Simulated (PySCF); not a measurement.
Ga(H)(F)2(AsH3) (AsF₂GaH₄), SMILES [AsH3].[F][GaH][F] (of its parts, which are bonded in the computed structure), neutral, multiplicity 1.

Geometry: B3LYP-D3(BJ)/def2-SVP. The structure was generated by enumeration; whether it is a known compound was not checked.

Level of theory: IEF-PCM-PBE0/def2-SVP (PySCF).

The values are the electrostatic part of the solvation free energy, E(continuum) − E(gas) at the gas-phase geometry, in a cavity of scaled van der Waals radii (PySCF's table); cavitation and dispersion terms are not included. A continuum can't describe solvent molecules that bind to the metal. In vacuum the orbital gap is 8.33 eV. The dipole moment in vacuum is 4.73 D.

Computed values in water (ε = 78.36), cyclohexanone (ε = 15.62), acetonitrile (ε = 35.69):
```csv
solvent,ε,ΔG(elec) (kcal/mol),dipole (D),gap (eV)
water,78.36,-10.4,5.85,8.46
cyclohexanone,15.62,-9.6,5.77,8.47
acetonitrile,35.69,-10.1,5.83,8.46
```
